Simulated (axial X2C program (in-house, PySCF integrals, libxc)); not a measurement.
## Ω levels of SCmS(+3) from open-shell CI on f(δφ)3 f(π)0

Computed with an in-house all-electron X2C program for linear molecules (integrals from PySCF): two-component X2C with atomic mean-field Coulomb and Gaunt terms, basis S dyall-v2z, Cm dyall-v2z (cores contracted in-house). Orbitals come from Hartree–Fock averaged over the configuration Cm f(δφ)3 f(π)0; CI then distributes these electrons over the f(δφ), f(π) shells of Cm.

S–Cm–S held linear, both bonds 3.026 Å (near the minimum of the configuration average).

Active spinors (ω > 0):

```tsv
shell	ω	ε (eV)	character
f(δφ)	5/2	-22.09	100% Cm f
f(δφ)	7/2	-20.32	100% Cm f
f(δφ)	5/2	-19.43	100% Cm f
f(δφ)	3/2	-18.98	100% Cm f
f(π)	3/2	-4.66	80% Cm f, 14% S p
f(π)	1/2	-4.61	80% Cm f, 13% S p
```

Lowest levels of this model:

```tsv
Ω	energy (cm⁻¹)	g∥	configuration
7/2	0	9.08	100% f(δφ)3
5/2	2390	5.94	100% f(δφ)3
3/2	5123	3.19	100% f(δφ)3
17/2	15747	18.00	100% f(δφ)3
7/2	16014	8.03	100% f(δφ)3
5/2	16271	4.77	100% f(δφ)3
3/2	17337	1.99	100% f(δφ)3
1/2	19878	0.62	100% f(δφ)3
5/2	19937	6.66	100% f(δφ)3
15/2	19959	15.72	100% f(δφ)3
7/2	20153	7.09	100% f(δφ)3
9/2	23290	9.26	100% f(δφ)3
3/2	26567	4.83	100% f(δφ)3
5/2	27131	4.59	100% f(δφ)3
13/2	27624	13.27	100% f(δφ)3
```

g∥ is the magnitude of 2⟨Lz + ge Sz⟩ for the +Ω component.

From Ω and g∥ of the lowest level, whose 2⟨Lz + ge Sz⟩ is positive, find ⟨Sz⟩ and ⟨Lz⟩ (ge = 2.0023).

Ω = ⟨Lz⟩ + ⟨Sz⟩ = 7/2 and ⟨Lz⟩ + ge⟨Sz⟩ = 4.540, so ⟨Sz⟩ = 1.04 and ⟨Lz⟩ = 2.46.

Occupations of the active spinors in the lowest level by ω, shell by shell in order of energy: -7/2: 0.00; -5/2: 0.99 0.01; -3/2: 0.00 0.00; -1/2: 0.00; 1/2: 0.00; 3/2: 0.00 0.00; 5/2: 0.70 0.30; 7/2: 1.00. The leading determinant has weight 0.70 among 16.

This point took 4 s on 1 thread of Arm Neoverse N1, with other jobs on the host.

There is no dynamic correlation: spin–orbit spacings and, for f shells, spacings inside one term are the most reliable numbers, splittings between terms come out too wide, and energies between configurations are not reliable, so the lowest level need not be the ground state of the molecule. At most 6 roots were kept for each Ω > 0 (twice that for Ω = 0) within 3.5 eV of the lowest, so higher up levels can be missing between those listed; levels with Ω > 0 are doubly degenerate and listed once, Ω = 0 levels singly. States that fill the shells left empty in the average are placed too high. The molecule was held linear; bending was not examined.
